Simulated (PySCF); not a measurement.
The PySCF input:
```python
from pyscf import gto, scf, dft

mol = gto.M(
    atom='''
O     1.389920   -0.281761   -0.581483
S    -0.134456    0.024009    0.020263
O     0.121200   -0.014390    1.458586
O    -0.970632   -1.053488   -0.469618
O    -0.493940    1.335434   -0.483789
H     1.778901   -0.270498    0.286219
''',
    basis='3-21g',
    charge=-1,
    spin=0,
    verbose=4,
)

mf = dft.RKS(mol)
mf.xc = 'camb3lyp'
mf.kernel()
```

What is the computed number of basis functions (CAMB3LYP/3-21G (PySCF))?

51

Estimate the HOMO energy that CAMB3LYP/3-21G returns for this input.

-2.85 eV

Estimate the HOMO-LUMO gap that CAMB3LYP/3-21G returns for this input.

11.92 eV

What is the computed Mulliken (on the basis functions themselves) charges in atom order (CAMB3LYP/3-21G)?

O1 -0.70, S2 1.58, O3 -0.77, O4 -0.72, O5 -0.72, H6 0.32

Give the total energy at the level CAMB3LYP/3-21G.

-695.7311 Eh
